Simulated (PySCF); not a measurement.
Order these species by their calculated properties.

Each SMILES stands for a single optimised conformer of the isolated species, non-relativistic unless stated; the electronic structure was computed with PySCF and density fitting.

The conformers computed, where there is a choice (atom-mapped SMILES and torsion angles):
- `[CH3:1][O+:2]([CH3:3])[GaH2-:4][F:5]`: C1–O2–Ga4–F5 -164°
- `[F:1][C:2]([F:3])([F:4])[C:5]([F:6])([F:7])[SiH2:8]`: F1–C2–C5–F6 -178°
- `[N:1]#[C:2][C@:3]1([O:4][CH:5]([F:6])[F:7])[CH2:8][CH2:9][O:10]1`: C2–C3–O4–C5 68°, C3–O4–C5–F6 157°
- `[F:1][C:2]([F:3])([F:4])[C@@H:5]([Cl:6])[CH:7]([Cl:8])[Cl:9]`: F1–C2–C5–Cl6 -175°, C2–C5–C7–Cl8 -67°

The conformers of `C#C[SiH]1CC=CC1` and `N#C[C@@H]1CO[C@H](F)[C@@H](F)O1` aren't listed.

Problem. Rank by smallest rotational constant, highest first (PBE0-D3(BJ)/def2-SVP).
A. `FC(F)(F)C(F)(F)[SiH2]` [radical]
B. `FC(O[C@]1(C#N)OCC1)F`
C. `[H]/N=C/C#C`
D. `C[O+](C)[GaH2-][F]`
E. `[PH3]->[Mn](<-[PH3])(<-[PH3])([Cl])([Cl])[Cl]` [triplet]
F. `[SiH3]C1=CC=CC=C1`

Solution. C (4.412 GHz), D (1.570 GHz), A (1.333 GHz), F (1.182 GHz), B (0.820 GHz), E (0.649 GHz).

Problem. By how much do the two ends of that ranking differ?

Solution. By 3.763 GHz, between `[H]/N=C/C#C` and `[PH3]->[Mn](<-[PH3])(<-[PH3])([Cl])([Cl])[Cl]` [triplet state].

Problem. Rank by HOMO–LUMO gap, highest first (B3LYP/def2-SVPD at PBE0-D3(BJ)/def2-SVP geometries).
A. `Cl[C@@H](C(Cl)Cl)C(F)(F)F`
B. `B1OBOBO1`
C. `C#C[SiH]1CC=CC1`
D. `N#C[C@]1(OC(F)F)CCO1`
E. `C[O+](C)[GaH2-][F]`

Solution. B (8.52 eV), D (8.02 eV), A (7.78 eV), E (7.50 eV), C (6.64 eV).

Problem. Rank by lowest singlet excitation, highest first (TDDFT B3LYP/def2-SVPD at PBE0-D3(BJ)/def2-SVP geometries).
A. `C#C[SiH]1CC=CC1`
B. `C[O+](C)[GaH2-][F]`
C. `N#C[C@@H]1CO[C@H](F)[C@@H](F)O1`
D. `B1OBOBO1`
E. `FC(F)(F)[C@@H](Cl)C(Cl)Cl`

Solution. D (7.18 eV), C (6.76 eV), E (6.65 eV), B (6.51 eV), A (5.86 eV).

Problem. By how much do the two ends of that ranking differ?

Solution. By 1.32 eV, between `B1OBOBO1` and `C#C[SiH]1CC=CC1`.

Problem. Rank by electronic spatial extent ⟨r²⟩ about the centre of nuclear charge, lowest first (B3LYP/def2-SVPD at PBE0-D3(BJ)/def2-SVP geometries).
A. `Cl[C@@H](C(Cl)Cl)C(F)(F)F`
B. `[GaH2-]([O+](C)C)[F]`
C. `B1OBOBO1`
D. `N#C[C@]1(OC(F)F)CCO1`

Solution. C (413 bohr²), B (764 bohr²), D (1361 bohr²), A (1745 bohr²).

Problem. By how much do the two ends of that ranking differ?

Solution. By 1332 bohr², between `FC(F)(F)[C@@H](Cl)C(Cl)Cl` and `B1OBOBO1`.

Problem. Rank by HOMO energy, highest first (B3LYP/def2-SVPD at PBE0-D3(BJ)/def2-SVP geometries).
A. `N#C[C@@H]1CO[C@H](F)[C@@H](F)O1`
B. `B1OBOBO1`
C. `N#C[C@]1(OC(F)F)CCO1`
D. `C[O+](C)[GaH2-][F]`
E. `FC(F)(F)[C@@H](Cl)C(Cl)Cl`

Solution. D (-7.67 eV), A (-8.50 eV), C (-8.83 eV), E (-8.95 eV), B (-9.46 eV).

Problem. Rank by static isotropic polarisability, lowest first (B3LYP/def2-SVPD at PBE0-D3(BJ)/def2-SVP geometries).
A. `C#C[SiH]1CC=CC1`
B. `N#C[C@@H]1CO[C@H](F)[C@@H](F)O1`
C. `B1OBOBO1`
D. `FC(F)(F)[C@@H](Cl)C(Cl)Cl`
E. `C[O+](C)[GaH2-][F]`

Solution. C (45.3 au), E (62.2 au), B (69.7 au), D (79.9 au), A (92.9 au).

Problem. Give the two extremes of that set as polarisability volumes in Å³.

Solution. `B1OBOBO1`: 6.71 Å³; `C#C[SiH]1CC=CC1`: 13.77 Å³.

Wall-clock times: TDDFT B3LYP/def2-SVPD (6 runs, 9 to 15 atoms), 26 s to 2.8 min each; PBE0-D3(BJ)/def2-SVP geometry optimisation (6 runs, 7 to 16 atoms), 4.1 s to 37 min each. They ran on one thread of various Arm Neoverse and Intel Xeon processors (where recorded). Each time covers all that its run computed. Some hosts were shared with other jobs.
